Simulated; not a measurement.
Reactions of `O=CCC(=O)c1ccccc1`.

Isolated molecules relaxed with PBE0-D4/def2-TZVP; ΔE leaves out vibrations. CBS: MP2 limit from def2 TZ/QZ plus the TZ coupled-cluster correction, frozen cores. This one scheme is used for every species. Functionals use def2-TZVPP. One conformer a species, not always the lowest.

```csv
reaction,CCSD(T)/CBS(def2) (kJ/mol)
`O=CCC(=O)c1ccccc1` + `CNC` → `CN(C)c1ccccc1` + `O=CCC=O`,?
`O=CCC(=O)c1ccccc1` + H₂ → `O=CCC=O` + `c1ccccc1`,-10
`O=CCC(=O)c1ccccc1` + CH₃OH → `COC(=O)c1ccccc1` + `CC=O`,-62
`O=CCC(=O)c1ccccc1` + `CCC` → `CC(C)CC(=O)c1ccccc1` + `C=O`,21
```

(1) Fill in the missing values. (Estimate.)

Largest T1 diagnostic: 0.016, for `O=CCC=O`.

Results:

(1) Computed: `O=CCC(=O)c1ccccc1` + `CNC` → `CN(C)c1ccccc1` + `O=CCC=O`: +45.0 kJ/mol.

Wall-clock times of runs on species here: CCSD(T)/def2-TZVPP single point (12 runs), 0.1 s to 3.4 min each. They ran on 2 to 4 threads of AMD EPYC 7R13 or Arm Neoverse V1 (where recorded), plus one NVIDIA H100 GPU for 4 of the runs. Some shared hosts and GPUs; development build.
